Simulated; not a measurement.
Isoelectronic series with 2 electrons, each ion in its NIST ground configuration. Calculated with a radial shooting solver on a logarithmic mesh with Libxc functionals: Dirac Kohn-Sham, PBE, spin-unpolarised, spherical densities, point nucleus. Total energies (hartree) and orbital eigenvalues (eV):

\begin{tabular}{lrrr}
ion & configuration & E (hartree) & 1s1/2 \\ \hline
Zn28+ & [He] & -891.76722 & -11689.46 \\
Br33+ & [He] & -1222.99415 & -16117.61 \\
Zr38+ & [He] & -1609.50425 & -21296.20 \\
Rh43+ & [He] & -2053.11001 & -27249.53 \\
Sn48+ & [He] & -2555.99035 & -34006.87 \\
Cs53+ & [He] & -3120.7514 & -41603.23 \\
Nd58+ & [He] & -3750.5056 & -50080.43 \\
Tb63+ & [He] & -4448.9748 & -59488.51 \\
Yb68+ & [He] & -5220.6283 & -69887.53 \\
Re73+ & [He] & -6070.8669 & -81350.07 \\
Hg78+ & [He] & -7006.2777 & -93964.63 \\
At83+ & [He] & -8034.9903 & -107840.4 \\
Th88+ & [He] & -9167.1918 & -123114.1 \\
Am93+ & [He] & -10415.8947 & -139960.4 \\
Fm98+ & [He] & -11798.1290 & -158607.5 \\
Db103+ & [He] & -13336.8852 & -179363.4 \\
\end{tabular}

Timing: 16 timed runs behind this took 0.01 to 0.02 s of wall time each (median 0.02 s), on one thread (processor not recorded).
